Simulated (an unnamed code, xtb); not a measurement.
**Isomers of C3H7GeNS in order of energy**

6 gas-phase structures of C3H7GeNS, from a drawn sample of its isomers (lower ones may exist). Each was relaxed with GFN2-xTB; where two conformers were screened, the lower at r2SCAN-D4/def2-SVP is listed:

A. `N#CCC[S][GeH3]`, a singlet
B. `[H]/N=C\C=[CH]/[GeH2][SH]`, a singlet
C. `[CH3][GeH2][S]CC#N`, a singlet
D. `C[C@H](C#N)[GeH2][SH]`, a singlet
E. `N#CC[CH2][GeH2][SH]`, a singlet
F. a singlet given by its coordinates

F (Å):

```xyz
13

C     0.6367   -0.0450    1.8126
C    -0.5692    0.7541    1.8579
C    -0.7220    1.7475    0.9830
Ge    0.6309    2.1243   -0.3948
N     1.5395    0.2756    0.9883
S     0.7962    0.5135   -1.9191
H     2.3666   -0.3093    0.9544
H     0.7072   -0.8945    2.4968
H    -1.3124    0.4982    2.6021
H    -1.6227    2.3423    0.9935
H     1.9597    2.6593    0.0587
H    -0.0047    3.2817   -1.1938
H     0.1144    1.1797   -2.8383
```

Close contacts (Å): C1–C2 1.45, C1–N5 1.26, C2–C3 1.33, C3–Ge4 1.97, Ge4–N5 2.48, Ge4–S6 2.22, C1–H8 1.09, C2–H9 1.08, C3–H10 1.08, Ge4–H11 1.50, Ge4–H12 1.54, N5–H7 1.01, S6–H13 1.32.

Make a reasoned guess at their ranking by r2SCAN-D4/def2-SVP single-point energy.

Calculated order at r2SCAN-D4/def2-SVP: D (0.0), E (2.3), C (6.1), A (12.1), F (18.3), B (20.2) kcal/mol.

Energies above the lowest of each column, in kcal/mol; the last columns are at B3LYP-D3(BJ)/def2-SVP geometries and were run for some of them only (a dash: not run or not comparable):

| structure | GFN2-xTB | HF/STO-3G | r2SCAN-D4/def2-SVP | B3LYP-D3(BJ)/def2-SVP | CCSD(T)/def2-SVP + ΔMP2/def2-TZVPP |
| --- | --- | --- | --- | --- | --- |
| D | 0.0 | 2.3 | 0.0 | 0.0 | 0.0 |
| E | 2.3 | 3.0 | 2.3 | 1.9 | 1.7 |
| C | 7.1 | 0.0 | 6.1 | 5.4 | 5.2 |
| A | 4.4 | 4.9 | 12.1 | 11.7 | 12.3 |
| F | 11.5 | 51.2 | 18.3 | 17.0 | – |
| B | 18.8 | 49.4 | 20.2 | – | – |

CCSD(T)/def2-SVP + ΔMP2/def2-TZVPP puts D lowest of those it was run on; HF/STO-3G picks C. Flexible structures stand in one conformer each, not always the lowest. Frequencies (GFN2-xTB) were run for A, C, D, E alone. ΔMP2 is the change of the MP2 energy from the smaller to the larger basis.

Over these structures GFN2-xTB departs from r2SCAN-D4/def2-SVP by 3.2 kcal/mol on average once a common shift is removed. The r2SCAN-D4/def2-SVP energy: about 3 s on a shared host (unnamed code, xtb 6.7.1).

Hardware for the timed runs behind this: 2 threads of Intel Xeon at 2.7 GHz. The machines were shared with other jobs. The unnamed code was a development build.
